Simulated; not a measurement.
Reactions of F$_{2}$GaHS, SMILES `[F][Ga]([F])[SH]`.

Computed with an electronic-structure code on PBE0-D4/def2-TZVP structures; ΔE is electronic, products minus reactants. CCSD(T)/CBS is the MP2 limit (def2-TZVPP, def2-QZVPP) plus CCSD(T) − MP2 in def2-TZVPP, frozen cores. This one scheme is used for every species. DFT in def2-TZVPP. For Ga, Se outer-core shells are correlated without core-valence functions, which leaves a few kJ/mol of doubt a bond. Scalar relativity is left out up to krypton. Each species was taken in one conformer, which may not be the lowest.

```
                                                    reaction  B2PLYP (eV)  MP2/CBS(def2) (eV)  PBE-D4 (eV)  CCSD(T)/CBS(def2) (eV)
         `[F][Ga]([F])[SH]` + HCl → `[F][Ga]([F])[Cl]` + H₂S        -0.17               -0.12        -0.09                   -0.13
         `[F][Ga]([F])[SH]` + H₂O → `[OH][Ga]([F])[F]` + H₂S         0.36                0.44         0.47                    0.43
   `[F][Ga]([F])[SH]` + `C[SeH]` → `C[Se][Ga]([F])[F]` + H₂S        -0.15               -0.19        -0.18                   -0.18
       `[F][Ga]([F])[SH]` + CH₄ → `[CH3][Ga]([F])[SH]` + H–F         0.92                0.73         0.80                    0.74
`[F][Ga]([F])[SH]` + silanol → `[F][Ga]([F])[O][SiH3]` + H₂S         0.27                0.30         0.41                    0.28
    `[F][Ga]([F])[SH]` + ethane → `C[CH2][Ga]([F])[F]` + H₂S         0.93                0.88         0.89                    0.86
```

Largest T1 diagnostic: 0.015, for `[OH][Ga]([F])[F]`.

Wall times of runs on species here (2 to 10 atoms): PBE0-D4/def2-TZVPP single point (15 runs), 0.15 to 4.6 s each; PBE0-D4/def2-TZVP vibrational analysis (15 runs), 0.8 s to 3 min each. They ran on 2 to 4 threads of various AMD EPYC and Arm Neoverse processors (where recorded). Some hosts were shared, so the times are rough. The program was a development build.
